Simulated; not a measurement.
Program: an electronic-structure code.

Input file:

```yaml
crystal:
  periodic: [false, false, false]
  atoms:
    - { symbol: Si, position_ang: [0.000392, 0.0, -0.013417] }
    - { symbol: H, position_ang: [0.000225, 0.0, 1.480605] }
    - { symbol: Cl, position_ang: [1.95458, 0.0, -0.711438] }
    - { symbol: Cl, position_ang: [-0.976498, 1.692322, -0.711825] }
    - { symbol: Cl, position_ang: [-0.976498, -1.692322, -0.711825] }
basis:
  gaussian: { orbitals: cc-pVDZ }
hamiltonian:
  xc: pbe
  dispersion: d4
md:
  timestep: 0.5
  n_steps: 25
  ensemble: nvt_langevin
  temperature: 700.0
  initial_velocities: maxwell_boltzmann
  seed: 23081
  friction: 0.05
  masses: [{ species: Si, mass: 0.0 }]
```

Launched with:

```bash
$ dft run input.yaml --threads 1 --pin off --max-ram 2048MiB --backend cpu --events-out ev --progress --plain --runs-dir out
```

Does this input run?

The program refused the input.

```
Error: invalid value for `md.masses[].mass`: must be finite and > 0; got 0 u
```

The PBE-D4/cc-pVDZ dynamics run behind this (5 atoms in its input) lasted 0.03 s of wall time on one thread of Arm Neoverse V1. The host was shared with other jobs. The program was a development build.
